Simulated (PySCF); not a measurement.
Spectrum to structure. Method used: TDDFT CAM-B3LYP/def2-SVPD, vertical, gas phase, core orbitals frozen in the response in PySCF. Geometries: GFN2-xTB, one conformer each.

```tsv
state	ν̃ (cm⁻¹)	f	main configurations (H = HOMO, L = LUMO)
S1	47350	0.0038	H-1→L (93%)
S2	50690	0.340	H→L (94%)
S3	56540	0.015	H→L+1 (52%), H-1→L+1 (12%)
S4	58420	0.0028	H→L+1 (26%), H-1→L+1 (25%)
S5	60120	0.0034	H→L+2 (72%), H→L+3 (9%)
S6	60820	0.0050	H-2→L (32%), H-6→L (14%), H-9→L (14%)
S7	62450	0.013	H-2→L (21%), H-3→L (15%), H-5→L (12%)
S8	63250	0.0021	H-2→L (37%), H-6→L (11%)
```

Triplets computed (Tamm–Dancoff): 3.90, 5.32, 6.19 eV.

**Question.** Which candidate is it? All have the formula C4H8FNSi2.
A. `C#C[C@@H]1[SiH2]N[SiH2][C@H]1F`
B. `N#C[C@@H](F)/C([SiH3])=C/[SiH3]`
C. `N#C/C([SiH3])=C(\[SiH3])CF`
D. `N#C/C([SiH3])=C(/[SiH3])CF`

**Answer.** B. Its S1 lies at 5.87 eV; the nearest of the others has S1 at 5.52 eV. S1 is HOMO-1→LUMO (93%). Löwdin shares by element: HOMO carbon 62% or more, silicon 12% (atoms not listed hold the other 26%); LUMO carbon 54% or more, silicon 17% (atoms not listed hold the other 29%). At the same level the other candidates give, for their lowest levels:
- `C#C[C@@H]1[SiH2]N[SiH2][C@H]1F`: 6.24 eV (f 0.005); 6.40 eV (f 0.000); 6.76 eV (f 0.015); 6.91 eV (f 0.001); 7.09 eV (f 0.002); T1 5.45 eV; HOMO -8.77, LUMO 0.82 eV
- `N#C/C([SiH3])=C(\[SiH3])CF`: 5.52 eV (f 0.000); 5.66 eV (f 0.319); 6.40 eV (f 0.000); 6.92 eV (f 0.000); 7.19 eV (f 0.001); T1 3.42 eV; HOMO -9.33, LUMO -0.96 eV
- `N#C/C([SiH3])=C(/[SiH3])CF`: 5.51 eV (f 0.031); 5.52 eV (f 0.325); 6.16 eV (f 0.001); 6.86 eV (f 0.001); 7.30 eV (f 0.009); T1 3.30 eV; HOMO -9.38, LUMO -1.17 eV

Shape of the structure used: `[N:1]#[C:2][C@@H:3]([F:4])/[C:5]([SiH3:6])=[CH:7]/[SiH3:8]`: C2–C3–C5–Si6 -96°.

Cost: 4 timed runs behind this (TDDFT CAM-B3LYP/def2-SVPD; inputs of 16 atoms) took 1.9 to 2.8 min of wall time each, on one thread of Arm Neoverse N1 or Arm Neoverse V1. The hosts were shared with other jobs, which can slow a run.
